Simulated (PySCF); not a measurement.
Electrostatic solvation of a mixed set.

Level: PBE0/pcSseg-1 in PySCF, non-relativistic, each on one gas-phase PBE0-D3(BJ)/def2-SVP geometry that isn't relaxed in the solvent. The solvent is an IEF-PCM continuum (van der Waals radii × 1.2). Specific hydrogen bonds and non-electrostatic terms are outside this model.

Question: Order them by E(solvent) − E(gas) in tetrahydrofuran (ε = 7.426), most negative first (kcal/mol).
A. `[CH2:1]=[CH:2][Si@@H:3]1[CH2:4][CH2:5][CH2:6][O:7]1` with C1–C2–Si3–C4 -130°, C2–Si3–C4–C5 -97°, Si3–C4–C5–C6 -35°, C4–C5–C6–O7 41°, C5–C6–O7–Si3 -26°
B. `[CH3:1][C:2]#[C:3][CH2:4][SiH2:5][O:6][CH3:7]` with C3–C4–Si5–O6 -179°, C4–Si5–O6–C7 -178°
C. `[CH2:1]=[C:2]([O:3][CH3:4])[C@@H:5]1[CH2:6][SiH2:7]1` with C1–C2–O3–C4 0°, C1–C2–C5–C6 -143°

Answer: B (-3.6), A (-3.1), C (-2.7).

| SMILES | charge | ΔE (kcal/mol) | polarisation term (kcal/mol) | HOMO shift (eV) | dipole gas (D) | dipole solvent (D) | atoms |
| --- | --- | --- | --- | --- | --- | --- | --- |
| CC#CC[SiH2]OC | 0 | -3.6 | -3.9 | -0.12 | 0.83 | 1.01 | 17 |
| C=C[Si@@H]1CCCO1 | 0 | -3.1 | -3.5 | -0.04 | 1.65 | 2.05 | 17 |
| C=C(OC)[C@@H]1C[SiH2]1 | 0 | -2.7 | -2.9 | -0.09 | 0.73 | 0.77 | 17 |

The polarisation term is half the interaction of the solute with the induced surface charges.

Timing: 6 timed runs behind this (PBE0/pcSseg-1 NMR shielding; inputs of 17 atoms) took 20 to 44 s of wall time each (median 34 s), on one thread of various Arm Neoverse processors. The hosts were shared, so the times are rough.
